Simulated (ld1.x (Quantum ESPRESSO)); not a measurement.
**Es: what ld1.x (Quantum ESPRESSO) 7.5 does with a changed input**

Command:

```bash
ld1.x < Es.in > Es.out
```

Input:

```
&input
   title='Es', zed=99., rel=1, dft='PZ', iswitch=3,
   config='[Rn] 5f11 6d0 7s2 7p0',
   nld=4, rlderiv=4.55, eminld=-2.0, emaxld=5.0, deld=0.02
 /
 &inputp
   pseudotype=2, tm=.true., lloc=2,
   nlcc=.true., new_core_ps=.true.,
   file_pseudopw='Es.UPF', file_wfcaegen='ae.wfc', file_wfcncgen='nc.wfc', file_beta='beta', file_chi='chi'
 /
4
7S  1  0   3.00   0.00  2.60  2.60  0.0
7P  2  1   0.00   0.00  4.20  4.20  0.0
5F  4  3  11.00   0.00  0.95  0.95  0.0
6D  3  2   0.00   0.00  2.60  2.60  0.0
 &test
   configts(1)='5f11 6d0 7s2 7p0'
 /
```

This is an input that runs to its end, with one change: occupation of 7S in the list raised by one against config. The unchanged file is no sound one. Note: ghost state, extra bound levels that the all-electron valence spectrum of the same l lacks: s at -8.5 eV. A true bound ghost makes a file unfit for plane-wave use.

Q: How does the run end?

A: The program refuses the input: "read_psconfig: occupations (l) wrong".

```
Program LD1 v.7.5

 %%%%%%%%%%%%%%%%%%%%%%%%%%%%%%%%%%%%%%%%%%%%%%%%%%%%%%%%%%%%%%%%%%%%%%%%%%%%%%
     Error in routine read_psconfig (1):
     occupations (l) wrong
 %%%%%%%%%%%%%%%%%%%%%%%%%%%%%%%%%%%%%%%%%%%%%%%%%%%%%%%%%%%%%%%%%%%%%%%%%%%%%%

     stopping ...
```
